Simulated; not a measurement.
The numbers below are computed, except where a source is named.
Task: Ionisation of the seaborgium ion Sg+, [Rn] 5f14 6d3 7s2, to Sg2+, [Rn] 5f14 6d3 7s1, under several functionals. Dirac Kohn-Sham, spin-unpolarised, spherical densities, point nucleus; open shells are shared between the two j in proportion to 2j + 1; a radial shooting solver on a logarithmic mesh with Libxc functionals. Known Delta-SCF values: PBE 17.991 eV; LDA (Slater exchange, VWN5 correlation) 18.294 eV; AM05 17.989 eV. What does LDA (Slater exchange, Perdew-Wang correlation) give, and what is its highest occupied eigenvalue?

Result: 18.293 eV by Delta-SCF; the 6d5/2 eigenvalue is -11.475 eV. NIST: 17.1 eV (semi-empirical).

Beside tabulated values, note that spin-unpolarised runs miss the spin-polarisation part of the exchange energy of open shells.

Run times: 14 timed runs behind this took 0.17 to 0.19 s of wall time each (median 0.18 s), on one thread (processor not recorded).
